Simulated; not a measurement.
Ionisation ladder of tin, from Sn XXVII to Sn XXXIII. Each ion is in the ground configuration listed by NIST, and IE = E(next ion) - E(this ion). Method: Dirac Kohn-Sham, LDA (Slater exchange, Perdew-Wang correlation), spin-unpolarised, spherical densities, finite nucleus; open shells fill j = l - 1/2 first; Fermi nuclear charge, rms radius 4.6519 fm; computed with a radial shooting solver on a logarithmic mesh with Libxc functionals.

species    configuration  E (hartree)  IE, Delta-SCF (eV)  -e(HOMO) (eV)   HOMO  <r> HOMO (bohr)  IE, NIST (eV)       kind  error (eV)
Sn XXVII        [Ar] 3d6  -5776.54495              1425.7         1387.1  3d5/2            0.290           1421     theory        +4.7
Sn XXVIII       [Ar] 3d5  -5724.15031              1504.0         1464.6  3d5/2            0.286           1508     theory        -4.0
Sn XXIX         [Ar] 3d4  -5668.87962              1595.3         1554.8  3d3/2            0.279           1596     theory        -0.7
Sn XXX          [Ar] 3d3  -5610.25380              1677.2         1636.0  3d3/2            0.276           1676     theory        +1.2
Sn XXXI         [Ar] 3d2  -5548.61730              1760.6         1718.7  3d3/2            0.272           1763     theory        -2.4
Sn XXXII        [Ar] 3d1  -5483.91668              1845.4         1802.8  3d3/2            0.269           1844     theory        +1.4
Sn XXXIII           [Ar]  -5416.09987              2078.0         2040.2  3p3/2            0.303           2074  semi-emp.        +4.0

Reference values: NIST Atomic Spectra Database (exp. = measured, semi-emp. = semi-empirical, theory = theoretical value adopted there). The ionisation energy per charge of the ion left behind rises most, in proportion, at Sn XXXIII ([Ar]), from 57.668 to 62.969 eV. Spin polarisation and multiplet splitting are left out, so open shells lie too high by an amount that depends on their filling.

Beside tabulated values, note that spin-unpolarised runs miss the spin-polarisation part of the exchange energy of open shells.

Run times: 8 timed runs behind this took 0.07 to 5 s of wall time each (median 0.09 s), on one thread (processor not recorded).
